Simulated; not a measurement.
`CCB(S)O[SiH3]` + `CNCF` → `CN([SiH3])CF` + `CCB(O)S`  (ligand exchange at the Si–O bond)

Program: an electronic-structure code. Geometries: PBE0-D4/def2-TZVP. ΔE: electronic, gas phase. CBS: MP2 limit from def2 TZ/QZ plus the TZ coupled-cluster correction, frozen cores. DFT in def2-TZVPP. B3LYP here is the variant with VWN-RPA as its local correlation; programs differ in this. One conformer a species, not always the lowest.

CCSD(T)/CBS gives +0.48 eV.

(1) Another level gave +0.50 eV. Which?
A. HF/def2-TZVPP
B. PBE/def2-TZVPP
C. CCSD(T)/def2-TZVPP
D. B3LYP-D4/def2-TZVPP

Largest T1 diagnostic among the species: 0.012.

## Answers

(1) D. B3LYP-D4 0.50, CCSD(T)/def2-TZVPP 0.46, PBE 0.41, HF/def2-TZVPP 0.63 eV.

In def2-TZVPP, CCSD(T) changes the Hartree–Fock value by −0.17 eV (the triples alone add −0.02 eV) and MP2 changes it by −0.18 eV.

CCSD(T)/CBS has its own doubt, a few kJ/mol and more with outer-core shells, so smaller differences from it don't rank the levels.

Wall-clock times of runs on species here: PBE0-D4/def2-TZVP vibrational analysis (2 runs), 1.8 to 3 min each. They ran on 2 to 4 threads of AMD EPYC 7B13 or Arm Neoverse V1. Shared hosts; development build.
